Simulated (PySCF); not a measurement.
BClH5NO2, neutral, multiplicity 1. Atoms are numbered in the order given.

```xyz
10

B     -0.1389    -0.3972     0.0393
Cl    -0.0587     1.5030     0.2416
O      0.1117    -1.0432     1.2650
H      0.3079    -0.3985     1.9492
O     -1.2117    -0.8757    -0.7276
H     -1.9704    -1.0311    -0.1588
N      1.1376    -0.6611    -0.9741
H      1.3008    -1.6669    -1.0475
H      1.9786    -0.1990    -0.6294
H      0.9128    -0.2912    -1.8985
```

Geometry: PBE0-D3(BJ)/def2-SVP. Other conformers were not sampled.

These are TDDFT-M06-2X/def2-SVPD in PySCF values and carry that method's errors.

Vertical excitations. 

```csv
state,energy (eV),λ (nm),f,main pairs
S1,6.99,177,0.017,HOMO→LUMO 92 %
S2,7.24,171,0.040,HOMO−1→LUMO 92 %
S3,7.55,164,0.090,HOMO−2→LUMO 89 %
S4,7.91,157,0.024,HOMO−3→LUMO 81 %
S5,8.19,151,0.002,HOMO→LUMO+1 73 %
S6,8.48,146,0.010,"HOMO→LUMO+2 41 %, HOMO−1→LUMO+1 16 %, HOMO−4→LUMO 7 %, HOMO−1→LUMO+2 7 %"
S7,8.54,145,0.021,"HOMO−1→LUMO+1 43 %, HOMO−2→LUMO+1 20 %, HOMO→LUMO+2 8 %, HOMO−1→LUMO+2 7 %"
S8,8.67,143,0.010,"HOMO→LUMO+4 49 %, HOMO−1→LUMO+2 17 %"
S9,8.74,142,0.010,"HOMO−1→LUMO+2 30 %, HOMO→LUMO+4 22 %, HOMO−1→LUMO+4 13 %, HOMO→LUMO+5 6 %"
S10,8.79,141,0.006,"HOMO−2→LUMO+1 26 %, HOMO→LUMO+3 15 %, HOMO−1→LUMO+1 13 %, HOMO−1→LUMO+4 12 %"
T1,6.94,179,0,HOMO→LUMO 89 %
T2,7.21,172,0,HOMO−1→LUMO 89 %
T3,7.47,166,0,HOMO−2→LUMO 84 %
T4,7.79,159,0,HOMO−3→LUMO 72 %
```
Triplets are in the Tamm–Dancoff approximation, which puts them higher than full response would, so one can lie above its singlet here.
